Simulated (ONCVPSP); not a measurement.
## Building the ONCV potential for La (LDA (Perdew-Zunger), scalar-relativistic).

The input file (ONCVPSP 4.0.1):

```
# ATOM AND REFERENCE CONFIGURATION
# atsym  z   nc   nv     iexc    psfile
  La 57.00    9    4        3      upf
#
#   n    l    f
    1    0    2.00
    2    0    2.00
    2    1    6.00
    3    0    2.00
    3    1    6.00
    3    2   10.00
    4    0    2.00
    4    1    6.00
    4    2   10.00
    5    0    2.00
    5    1    6.00
    5    2    1.50
    6    0    1.50
#
# PSEUDOPOTENTIAL AND OPTIMIZATION
# lmax
    3
#
#   l,   rc,      ep,       ncon, nbas, qcut
    0    2.85    0.00    4    9    5.60
    1    2.50    0.00    3    6    4.80
    2    3.35    0.00    4    8    5.60
    3    3.50    0.05    4    8    3.10
#
# LOCAL POTENTIAL
# lloc, lpopt,  rc(5),   dvloc0
    4    4    2.35    0.00
#
# VANDERBILT-KLEINMAN-BYLANDER PROJECTORs
# l, nproj, debl
    0    2    3.70
    1    2    3.90
    2    1    1.30
    3    1    0.40
#
# MODEL CORE CHARGE
# icmod, fcfact, rcfact
    1    0.65    0.00
#
# LOG DERIVATIVE ANALYSIS
# epsh1, epsh2, depsh
   -3.00    5.00    0.02
#
# OUTPUT GRID
# rlmax, drl
    6.00    0.01
#
# TEST CONFIGURATIONS
# ncnf
    4
# nvcnf
#   n    l    f
    4
    5    0    2.00
    5    1    6.00
    5    2    1.00
    6    0    2.00
#
    4
    5    0    2.00
    5    1    6.00
    5    2    1.00
    6    0    1.00
#
    4
    5    0    2.00
    5    1    6.00
    5    2    1.00
    6    0    0.00
#
    4
    5    0    2.00
    5    1    6.00
    5    2    2.00
    6    0    0.00
#
```

Command:

```bash
oncvpsp.x < La.dat > La.out
```

The program printed (shortened: citation, most of the input echo, consistency checks and plot data are left out):

```
ONCVPSP  (Optimized Norm-Conservinng Vanderbilt PSeudopotential)
scalar-relativistic version 4.0.1

#   n    l    f        energy (Ha)
    1    0    2.00    -1.4226165E+03
    2    0    2.00    -2.2647935E+02
    2    1    6.00    -2.0308372E+02
    3    0    2.00    -4.8399627E+01
    3    1    6.00    -4.0928110E+01
    3    2   10.00    -3.0164479E+01
    4    0    2.00    -9.7355172E+00
    4    1    6.00    -7.3035959E+00
    4    2   10.00    -3.7838406E+00
    5    0    2.00    -1.4056087E+00
    5    1    6.00    -7.9803119E-01
    5    2    1.50    -9.9814697E-02
    6    0    1.50    -1.3050716E-01

Reference configufation results
  iterations    26
  all-electron total energy (Ha)   -8.48686074D+03

Begin loop to  construct optimized pseudo wave functions
and semi-local pseudopoentials for all angular momenta

Calculating optimized projector #   1

 for l=   0

    Fraction of norm inside rc  0.981994
    Optimizing pswf for qcut=   5.60 a_B^-1,  ecut=  15.68 Ha
    Residual kinetic energy error=  2.80D-09 Ha

    Energy error per electron        Cutoff
         Ha          eV             Ha
         0.01000     0.27211        5.24
         0.00100     0.02721        7.99
         0.00010     0.00272        9.95
         0.00001     0.00027       11.47

Calculating optimized projector #   2

 for l=   0

    Fraction of norm inside rc  0.120412
    Optimizing pswf for qcut=   5.60 a_B^-1,  ecut=  15.68 Ha
    Residual kinetic energy error=  6.21D-09 Ha

    Energy error per electron        Cutoff
         Ha          eV             Ha
         0.01000     0.27211        2.79
         0.00100     0.02721        7.34
         0.00010     0.00272        9.76
         0.00001     0.00027       11.58

   Wellstate for l =  1  n =  8
     eigenvalue =   3.1020
     asymptotic potential =   3.6020
     half-point radius =  4.2526

Calculating optimized projector #   1

 for l=   1

    Fraction of norm inside rc  0.866576
    Optimizing pswf for qcut=   4.80 a_B^-1,  ecut=  11.51 Ha
    Residual kinetic energy error=  3.33D-06 Ha

    Energy error per electron        Cutoff
         Ha          eV             Ha
         0.01000     0.27211        3.59
         0.00100     0.02721        4.95
         0.00010     0.00272        8.23
         0.00001     0.00027       10.65

Calculating optimized projector #   2

 for l=   1

    Fraction of norm inside rc  0.166607
    Optimizing pswf for qcut=   4.80 a_B^-1,  ecut=  11.51 Ha
    Residual kinetic energy error=  5.74D-05 Ha

    Energy error per electron        Cutoff
         Ha          eV             Ha
         0.01000     0.27211        6.30
         0.00100     0.02721        9.36
         0.00010     0.00272       11.55
         0.00001     0.00027       31.73

Calculating optimized projector #   1

 for l=   2

    Fraction of norm inside rc  0.651707
    Optimizing pswf for qcut=   5.60 a_B^-1,  ecut=  15.68 Ha
    Residual kinetic energy error=  1.37D-09 Ha

    Energy error per electron        Cutoff
         Ha          eV             Ha
         0.01000     0.27211        4.29
         0.00100     0.02721        6.27
         0.00010     0.00272        8.11
         0.00001     0.00027        9.76

WARNING wellstate: localized bound state found for n= 4 l= 3
WARNING this state with energy -0.13795916
WARNING will be used for the first projector

Calculating optimized projector #   1

 for l=   3

    Fraction of norm inside rc  0.986830
    Optimizing pswf for qcut=   3.10 a_B^-1,  ecut=   4.80 Ha
    Residual kinetic energy error=  1.07D-01 Ha

    Energy error per electron        Cutoff
         Ha          eV             Ha
         0.01000     0.27211       18.71
         0.00100     0.02721       23.00
         0.00010     0.00272       31.15
         0.00001     0.00027       50.71

Construct Vanderbilt / Kleinmman-Bylander projectors

B matrix Hermiticity error, ll=   0
   1   2    8.3372E-05

  Orthonormal projector coefficients  2.1674E+00 -6.8130E-02

B matrix Hermiticity error, ll=   1
   1   2    2.8622E-04

  Orthonormal projector coefficients  1.3946E+00 -9.6820E-02

Model core correction analysis
  based on d2Exc/dn_idn_j

d2excae - all-electron derivatives

   -2.326049D-02   -2.056626D-02   -8.468410D-03   -1.822060D-03
   -2.056652D-02   -2.038357D-02   -1.101578D-02   -2.558514D-03
   -8.467950D-03   -1.101523D-02   -1.092061D-02   -4.366452D-03
   -1.822007D-03   -2.558408D-03   -4.366698D-03   -2.932635D-03

d2excps - pseudofunction derivatives with no core correction

   -3.454323D-02   -2.663563D-02   -9.721146D-03   -2.896373D-03
   -2.663621D-02   -2.460955D-02   -1.215935D-02   -3.100076D-03
   -9.720993D-03   -1.215914D-02   -1.129826D-02   -4.458583D-03
   -2.896877D-03   -3.100304D-03   -4.458917D-03   -3.034691D-03

rms 2nd derivative error    3.772098E-03

Polynomial model core charge

d2excps - pseudofunction derivatives with core correction

   -2.045719D-02   -1.906511D-02   -8.444968D-03   -1.668971D-03
   -1.906514D-02   -1.990812D-02   -1.123529D-02   -2.483188D-03
   -8.444488D-03   -1.123476D-02   -1.106590D-02   -4.367179D-03
   -1.668906D-03   -2.483084D-03   -4.367425D-03   -2.922034D-03

rms 2nd derivative error    8.933450E-04

Pseudoatom total energy  -32.223417

Diagnostic tests using Vanderbilt-Kleinman-Bylander pseudopotentials
  1 or more projectors used as specified by nproj input data

   l    rcore       rmatch      e in        delta e   norm test  slope test

   0   2.8576579   2.9444226  -1.4056087   0.0000003   1.0001343   1.0001250
   0   2.8576579   2.9444226  -0.1305072   0.0000003   1.0000104   1.0000083

   1   2.5052707   2.5813362  -0.7980312   0.0000060   1.0000920   1.0001036
   1   2.5052707   2.5813362   3.1019688   0.0000551   1.0000212   1.0000212

   2   3.3585801   3.4605539  -0.0998147  -0.0000001   1.0000000   1.0000020

   3   3.5022051   3.6085397  -0.1379592  -0.0000002   0.9999992   1.0000013

 Testing for bound ghosts
   n   l    E NL Schr. Eq   E Basis Diag.   E Cutoff

   1   0       -1.405608       -1.405608     43.09
   2   0       -0.130507       -0.122949     43.09

   2   1       -0.798025       -0.798027     24.81

   3   2       -0.099815       -0.099322     22.88

   4   3       -0.137959       -0.137380     24.28

 Testing for highly-localized positive-energy ghosts
       l    <radius>/rc     E Basis Diag.   E Cutoff

Test configuration 0

   n   l     f        eae           eps        diff
   1   0  2.0000-1422.61648184
   2   0  2.0000 -226.47935434
   2   1  6.0000 -203.08372132
   3   0  2.0000  -48.39962718
   3   1  6.0000  -40.92810952
   3   2 10.0000  -30.16447880
   4   0  2.0000   -9.73551718
   4   1  6.0000   -7.30359587
   4   2 10.0000   -3.78384062
   5   0  2.0000   -1.40560871   -1.40560841    2.98D-07
   5   1  6.0000   -0.79803119   -0.79802522    5.97D-06
   5   2  1.5000   -0.09981470   -0.09981479   -9.38D-08
   6   0  1.5000   -0.13050716   -0.13050682    3.43D-07

    Total energies and differences
      AE_ref= -8.48686074D+03  AE_tst= -8.48686074D+03  dif=  0.00D+00
      PS_ref= -3.22234172D+01  PS_tst= -3.22234172D+01  dif= -7.11D-15
      PSP excitation error=  7.11D-15

Test configuration 1

   n   l     f        eae           eps        diff
   1   0  2.0000-1422.64730521
   2   0  2.0000 -226.51181794
   2   1  6.0000 -203.11608430
   3   0  2.0000  -48.43170332
   3   1  6.0000  -40.96018463
   3   2 10.0000  -30.19670043
   4   0  2.0000   -9.76723414
   4   1  6.0000   -7.33530009
   4   2 10.0000   -3.81557415
   5   0  2.0000   -1.43562031   -1.43477821    8.42D-04
   5   1  6.0000   -0.82594273   -0.82570343    2.39D-04
   5   2  1.0000   -0.11788758   -0.11801649   -1.29D-04
   6   0  2.0000   -0.14030106   -0.14024844    5.26D-05

    Total energies and differences
      AE_ref= -8.48686074D+03  AE_tst= -8.48687403D+03  dif= -1.33D-02
      PS_ref= -3.22234172D+01  PS_tst= -3.22366998D+01  dif= -1.33D-02
      PSP excitation error= -6.29D-06

Test configuration 2

   n   l     f        eae           eps        diff
   1   0  2.0000-1422.86662875
   2   0  2.0000 -226.73041091
   2   1  6.0000 -203.33470520
   3   0  2.0000  -48.65031324
   3   1  6.0000  -41.17879235
   3   2 10.0000  -30.41527410
   4   0  2.0000   -9.98552582
   4   1  6.0000   -7.55353155
   4   2 10.0000   -4.03365700
   5   0  2.0000   -1.65217449   -1.65182535    3.49D-04
   5   1  6.0000   -1.04143421   -1.04124988    1.84D-04
   5   2  1.0000   -0.31936974   -0.31936507    4.67D-06
   6   0  1.0000   -0.31616967   -0.31612705    4.26D-05

    Total energies and differences
      AE_ref= -8.48686074D+03  AE_tst= -8.48664755D+03  dif=  2.13D-01
      PS_ref= -3.22234172D+01  PS_tst= -3.20102352D+01  dif=  2.13D-01
      PSP excitation error=  1.16D-05

Test configuration 3

   n   l     f        eae           eps        diff
   1   0  2.0000-1423.12248008
   2   0  2.0000 -226.98520513
   2   1  6.0000 -203.58953427
   3   0  2.0000  -48.90502328
   3   1  6.0000  -41.43349845
   3   2 10.0000  -30.66995071
   4   0  2.0000  -10.23949720
   4   1  6.0000   -7.80738065
   4   2 10.0000   -4.28722211
   5   0  2.0000   -1.90235590   -1.90285196   -4.96D-04
   5   1  6.0000   -1.28915535   -1.28910989    4.55D-05
   5   2  1.0000   -0.54634785   -0.54615482    1.93D-04

    Total energies and differences
      AE_ref= -8.48686074D+03  AE_tst= -8.48623772D+03  dif=  6.23D-01
      PS_ref= -3.22234172D+01  PS_tst= -3.16003489D+01  dif=  6.23D-01
      PSP excitation error= -4.28D-05

Test configuration 4

   n   l     f        eae           eps        diff
   1   0  2.0000-1422.79137214
   2   0  2.0000 -226.65148865
   2   1  6.0000 -203.25600697
   3   0  2.0000  -48.57232271
   3   1  6.0000  -41.10080381
   3   2 10.0000  -30.33694761
   4   0  2.0000   -9.90847642
   4   1  6.0000   -7.47652702
   4   2 10.0000   -3.95661998
   5   0  2.0000   -1.57948677   -1.58118834   -1.70D-03
   5   1  6.0000   -0.97363663   -0.97415560   -5.19D-04
   5   2  2.0000   -0.27077035   -0.27062664    1.44D-04

    Total energies and differences
      AE_ref= -8.48686074D+03  AE_tst= -8.48664216D+03  dif=  2.19D-01
      PS_ref= -3.22234172D+01  PS_tst= -3.20045884D+01  dif=  2.19D-01
      PSP excitation error= -2.44D-04
```

The run took about 3.6 s on one core of a shared server CPU.
